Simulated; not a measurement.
The numbers below are computed, except where a source is named.
Exchange energies: the exact (Fock) value of the Kohn-Sham orbitals and density-functional approximations, as 100 (|E| - |E exact|)/|E exact|, negative where the magnitude is too small. Species: Hg [Hg]; Re65+ [Ne]; He [He]; At23+ [Kr] 4d10 4f14 5s2. Level of theory: non-relativistic Kohn-Sham, exchange-only PBE, spin-polarised, spherical densities, point nucleus (a radial shooting solver on a logarithmic mesh with Libxc functionals). Every spin shell is full or empty, so the densities are truly spherical. Functionals are evaluated on that one density, not self-consistently.

[
 {"functional": "exact (hartree)", "Hg": "-344.986", "Re65+": "-125.900", "He": "-1.00853", "At23+": "-360.095"},
 {"functional": "LDA", "Hg": "-3.77", "Re65+": "-8.08", "He": "-13.57", "At23+": "-3.91"},
 {"functional": "PBE", "Hg": "-0.31", "Re65+": "-1.06", "He": "-0.68", "At23+": "-0.37"},
 {"functional": "PW91", "Hg": "+0.07", "Re65+": "-0.64", "He": "-0.37", "At23+": "0.00"},
 {"functional": "PW86", "Hg": "-0.36", "Re65+": "-0.24", "He": "+1.27", "At23+": "-0.40"},
 {"functional": "SOGGA", "Hg": "-1.77", "Re65+": "-3.85", "He": "-5.45", "At23+": "-1.85"},
 {"functional": "G96", "Hg": "+0.49", "Re65+": "-0.11", "He": "+0.70", "At23+": "+0.43"},
 {"functional": "APBE", "Hg": "+0.28", "Re65+": "-0.01", "He": "+0.97", "At23+": "+0.22"},
 {"functional": "TPSS", "Hg": "-0.40", "Re65+": "-0.23", "He": "+0.74", "At23+": "-0.46"},
 {"functional": "revTPSS", "Hg": "-0.88", "Re65+": "-0.98", "He": "+0.65", "At23+": "-0.94"},
 {"functional": "r2SCAN", "Hg": "-0.16", "Re65+": "-0.06", "He": "+0.75", "At23+": "-0.24"},
 {"functional": "MS2", "Hg": "-0.64", "Re65+": "-0.39", "He": "+1.00", "At23+": "-0.71"},
 {"functional": "MVS", "Hg": "+0.09", "Re65+": "-0.32", "He": "+0.82", "At23+": "+0.02"}
]

Time and hardware: 4 timed runs behind this needed 0.11 to 0.43 s of wall time each, on one thread (processor not recorded).
